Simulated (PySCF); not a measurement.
Where the electron goes

Species: Tc(SnCl3)(CO)5, C₅Cl₃O₅SnTc (singlet state).
Geometry (PBE0-D3(BJ)/def2-SVP, Å), atoms numbered from 1 in this order:
```xyz
15
C5Cl3O5SnTc angstrom
Tc    -0.053    0.074   -0.654
Sn     0.198   -0.199    2.016
Cl    -1.342   -1.785    2.843
Cl     2.311   -0.937    2.756
Cl    -0.195    1.746    3.284
C     -0.262    0.234   -2.590
O     -0.385    0.324   -3.719
C      1.939    0.086   -0.742
O      3.074    0.091   -0.777
C     -2.018    0.036   -0.319
O     -3.135    0.014   -0.115
C     -0.046    2.047   -0.365
O     -0.042    3.168   -0.186
C     -0.040   -1.919   -0.691
O     -0.035   -3.055   -0.695
```

Method used: TDDFT B3LYP/def2-SVPD, vertical, gas phase, core orbitals frozen in the response, def2 core potentials past Kr in PySCF. Spin–orbit coupling is left out.

Frontier orbitals with the atoms that hold most of them (Löwdin shares over 4%, at most four atoms; ? is withheld):

| orbital | ε (eV) | atoms |
| --- | --- | --- |
| LUMO+2 | -2.81 | C10 21%, C8 21%, O11 14%, O9 14% |
| LUMO+1 | -2.81 | C12 21%, C14 21%, O13 14%, O15 14% |
| LUMO | ? | ? |
| HOMO | -8.01 | ? |
| HOMO-1 | -8.54 | Cl5 35%, Cl4 34%, Cl3 31% |
| HOMO-2 | -8.66 | Cl5 47%, Cl4 24%, Cl3 19%, Tc1 5% |
| HOMO-3 | -8.67 | Cl3 44%, Cl4 34%, Cl5 10%, Tc1 6% |

Q: Give the leading atoms of the HOMO.

A: Cl3 (bonded to Sn) 19%; Cl4 (bonded to Sn) 18%; Cl5 (bonded to Sn) 18%; Tc1 (bonded to 5 C and Sn) 16%. By element: chlorine 55%, technetium 16%.

Q: Which atoms hold the LUMO, and with what shares?

A: Sn2 (bonded to 3 Cl and Tc) 14%; Cl5 (bonded to Sn) 9%; Cl4 (bonded to Sn) 9%; Cl3 (bonded to Sn) 8%. By element: chlorine 26%, tin 14%.

Q: What is the LUMO energy, and the HOMO–LUMO gap?

A: ε(LUMO) = -3.14 eV; the gap is 4.87 eV (0.1790 hartree).

Within 0.005 eV of a neighbour in this list lie HOMO-3/HOMO-2 and LUMO+1/LUMO+2.

Q: The HOMO–LUMO gap is 4.87 eV. Where does the response calculation put the lowest singlet, and from which orbitals?

A: S1 is at 4.30 eV (f = 0.167), 0.57 eV below the gap, made of HOMO→LUMO (86%), HOMO→LUMO+1/LUMO+2 (≥8%). Without the coupling terms of the response equations the lowest excitation would equal the gap.

Q: Give energy, strength and leading configuration of S1 and S4, and follow the Löwdin shares of the leading atoms from the occupied to the empty orbital.

A: 
- S1 (4.30 eV, f 0.167), HOMO→LUMO (86%): Cl3 19% → 8%, Cl4 18% → 9%, Sn2 at most 16% → 14%, Cl5 18% → 9%; the Löwdin share of technetium is 16% in HOMO and at most 9% in LUMO
- S4 (4.56 eV, f 0.0001), HOMO-1→LUMO (98%): Cl5 35% → 9%, Cl4 34% → 9%, Sn2 at most 1% → 14%; the Löwdin share of technetium is at most 1% in HOMO-1 and at most 9% in LUMO (ligand-centred by this measure)

Orbitals of the list HOMO-3 to LUMO+2 that lie within 0.01 eV of each other are written together with a slash and their weights summed (≥ marks a lower bound); for degenerate orbitals outside that list single weights are arbitrary.

Time and hardware: the TDDFT B3LYP/def2-SVPD run behind this (15 atoms in its input) took 8.9 min of wall time on 2 threads of AMD EPYC 9R45, with a peak memory of 3.3 GiB. The host was shared with other jobs, which can slow a run.
